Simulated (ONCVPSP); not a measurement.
Configuration tests for polonium (ONCV)

ONCVPSP 4.0.1 input, shortened (lines: element, Z, core and valence counts, functional; n l f; lmax; l rc ep ncon nbas qcut; lloc lpopt rc5 dvloc0; l nproj debl; icmod fcfact rcfact), PBE, scalar-relativistic:

```
  Po 84.00   13    2        4      upf
    1    0    2.00
    2    0    2.00
    2    1    6.00
    3    0    2.00
    3    1    6.00
    3    2   10.00
    4    0    2.00
    4    1    6.00
    4    2   10.00
    4    3   14.00
    5    0    2.00
    5    1    6.00
    5    2   10.00
    6    0    1.50
    6    1    4.50
    1
    0    1.75    0.00    3    8    3.00
    1    1.75    0.00    4    7    4.40
    1    5    1.75    0.00
    0    2    3.00
    1    0    0.80
    0    0.00    0.00
```

Energies are relative to the spin-unpolarised reference configuration 6s1.5 6p4.5; without spin polarisation the order of configurations can differ from experiment.

**Question.** Give the all-electron excitation energy and the error of the potential for: 6s2 6p4; 6s2 6p3; 6s2 6p2; 6s1 6p4.

**Answer.**

| valence configuration | charge | ΔE all-electron (eV) | error AE − PS (meV) |
| --- | --- | --- | --- |
| 6s2 6p4 | 0 | -5.687 | +1.8 |
| 6s2 6p3 | +1 | 3.523 | -1.0 |
| 6s2 6p2 | +2 | 20.519 | -13 |
| 6s1 6p4 | +1 | 15.678 | -0.5 |

Levels in the configuration 6s2 6p4:

```
level  all-electron (eV)  pseudo (eV)
   6s            -16.912      -16.917
   6p             -5.622       -5.620
```

Note: no bound ghost flagged; GHOST(+) flagged for s at 65.2 eV.

Time and hardware: the ONCVPSP run behind this took 3.1 s of wall time on one thread (processor not recorded).
